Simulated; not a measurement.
Consider the redistribution: `[CH3][AlH][C]1(O)BC1` + `CCBO` → `CC[BH][AlH][CH3]` + `OC1(O)BC1`.

Gas-phase electronic energies from the program, PBE0-D4/def2-TZVP geometries. CBS: MP2 limit from def2 TZ/QZ plus the TZ coupled-cluster correction, frozen cores. Functionals use def2-TZVPP. One conformer a species, not always the lowest.

| level | ΔE (eV) |
| --- | --- |
| PBE | 2.54 |
| HF/CBS(def2) | 2.28 |

**Question.** What does CCSD(T)/CBS give? (An estimate is asked.)

**Answer.** Computed: +2.61 eV. The listed levels differ from it by -0.07, -0.33 eV.

Largest T1 diagnostic among the species: 0.014.

The D4 term adds +0.04 eV with B3LYP and +0.02 eV with PBE0; it sums over pairs of atoms, weighted by their polarisabilities, and B3LYP, whose exchange is more repulsive, gets the larger term. In def2-TZVPP, CCSD(T) changes the Hartree–Fock value by +0.32 eV (the triples alone add +0.08 eV) and MP2 changes it by +0.47 eV.

B3LYP here is the variant with VWN-RPA as its local correlation; programs differ in this.

CCSD(T)/CBS has its own doubt, a few kJ/mol and more with outer-core shells, so smaller differences from it don't rank the levels.

Wall times of runs on species here (10 to 15 atoms): PBE0-D4/def2-TZVPP single point (4 runs), 3 to 5.5 s each; CCSD(T)/def2-TZVPP single point (4 runs), 2 to 19 min each. They ran on 2 to 4 threads of various Arm Neoverse and Intel Xeon processors (where recorded). Some hosts were shared, and the program was a development build.
